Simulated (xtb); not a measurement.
F$_{3}$In, triplet, at a GFN2-xTB geometry (such geometries of metal compounds can be far from the true shape) (a higher spin typed on purpose: for a closed-shell molecule this is an excited state).

Here is a job for xtb.
```
$ xtb mol.xyz --gfn 1 --uhf 2 --alpb acetone --json

# file mol.xyz
4

In    -0.00000000    -0.00000000    -0.00000000
F     -1.99079778    -1.21099599     0.03539377
F      0.01794243     2.18957193    -0.79780488
F      1.97285535    -0.97857595     0.76241111
```

Problem. Give the dipole moment at the level xtb with GFN1-xTB with ALPB(acetone).

Solution. 0.00 D. The geometry is planar with three equal In–F bonds, and fractional occupations spread the hole over several near-degenerate levels, which keeps the fluorines equivalent. A triplet with whole occupations could break this symmetry and have a dipole.

Problem. What is the computed total energy (GFN1-xTB with ALPB(acetone))?

Solution. -16.8718 Eh
